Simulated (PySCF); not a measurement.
## [Nd(CO)2]3+ at several levels of theory

Computed with PySCF 2.14.0 (density fitting, no spin-orbit coupling) at the geometry relaxed with PBE0:

```xyz
5
[Nd(CO)2]3+ (singlet in the valence; each metal's 4f electrons, 3 of them, lie in its core potential, out of spins and levels)
Nd   -1.2510    0.0582    0.0000
C     0.2100   -0.0098    2.2351
O     0.8082   -0.0376    3.1719
C     0.2100   -0.0098   -2.2351
O     0.8082   -0.0376   -3.1719
```

| level | basis | state | HOMO (eV) | gap (eV) | charge on Nd1 (e) | population of f-type functions on Nd1 (polarisation alone where 4f lies in the core) | dipole about the centre of mass (D) | largest force component (eV/Å) |
| --- | --- | --- | --- | --- | --- | --- | --- | --- |
| PBE0 | Nd lcecp-1-SVP with ECP49, C def2-SVP, O def2-SVP | singlet | -27.40 | 7.47 | 2.44 | 0.02 | 2.38 | 0.01 |
| TPSS | the same | singlet | -25.81 | 5.25 | 2.40 | 0.02 | 2.08 | 1.42 |
| CAM-B3LYP | the same | singlet | -28.88 | 10.05 | 2.43 | 0.02 | 2.55 | 0.29 |
| B3LYP | the same | singlet | -27.11 | 6.88 | 2.40 | 0.02 | 2.34 | 0.34 |
| PBE0 | Nd lcecp-1-TZVP with ECP49, C def2-TZVP, O def2-TZVP | singlet | -27.25 | 7.44 | 2.49 | 0.02 | 2.32 | 0.56 |

In the lcecp rows the 4f levels are missing from HOMO and gap, and the state counts the valence alone.

Charges are Mulliken's, which hang on the basis. The relaxation used the grid (50, 194), these runs (75, 302) or, all-electron (x2c bases, spin-free X2C Hamiltonian), (99, 590).

Q: What does wB97X with Nd lcecp-1-SVP with ECP49, C def2-SVP, O def2-SVP give here?

A: state singlet, HOMO (eV) -29.88, gap (eV) 12.35, charge on Nd1 (e) 2.49, population of f-type functions on Nd1 (polarisation alone where 4f lies in the core) 0.02, dipole about the centre of mass (D) 2.69, largest force component (eV/Å) 0.17. Time: 5.1 s on 2 threads of Arm Neoverse V1, on a shared host, from an already converged density.

In the first row's basis the gap widens with exact exchange: 5.2 eV for TPSS (none); 6.9 to 7.5 eV for B3LYP, PBE0 (a fixed share); 10.0 to 12.4 eV for CAM-B3LYP, wB97X (rising or full at long range).

An lcecp potential fixes the number of 4f electrons, so in runs with it no electron can move into or out of that shell.
